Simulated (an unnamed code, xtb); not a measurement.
Final energies of C6H4, multiplicity 1 in kcal/mol relative to the start "C#CC=C=C=C", each level at its own relaxed geometry (xtb for GFN2-xTB, else the unnamed code in def2-TZVP; the unnamed code runs restricted). A star marks a level that ends at another structure (bonds, symmetry or shape) than PBE-D3(BJ). These are local relaxations, not a global search.

Each isomer stands in the conformation that its start led to.

The structure taken as zero, at PBE-D3(BJ)/def2-TZVP:

```xyz
10

C      2.0596    -0.2932     0.1027
C      3.1378     0.2694     0.1278
C     -2.7003     0.7016    -0.1474
C     -1.5074     0.1334    -0.0720
C     -0.3641    -0.4032     0.0000
C      0.8330    -0.9908     0.0765
H      4.0800     0.7772     0.1492
H     -3.6146     0.1039    -0.1632
H     -2.8085     1.7875    -0.1967
H      0.8845    -2.0858     0.1230
```
Charge 0, spin multiplicity 1.

```csv
start,ends at PBE-D3(BJ) as,GFN2-xTB,PBE-D3(BJ)
[CH]C(=C)C1=C=C1,C=[C]/C=C1[C]=C\1 (Cs),64.9*,31.1
C#CCC1=C=C1,same bonds (Cs),45.3*,43.0
C=C=CC1=C=C1,same bonds (Cs),42.1,31.1
C#CC=C=C=C,same bonds (Cs),0.0,0.0
[CH]C=C=CC#C,C#CC=C1C=C1 (Cs),13.8,14.4
```

* [CH]C(=C)C1=C=C1, GFN2-xTB: [CH2]C1=C[C@@]12[C]=C2 (C1).
* C#CCC1=C=C1, GFN2-xTB: same bonds (C1).

At PBE-D3(BJ) the starts [CH]C(=C)C1=C=C1 and C=C=CC1=C=C1 end at the same isomer.
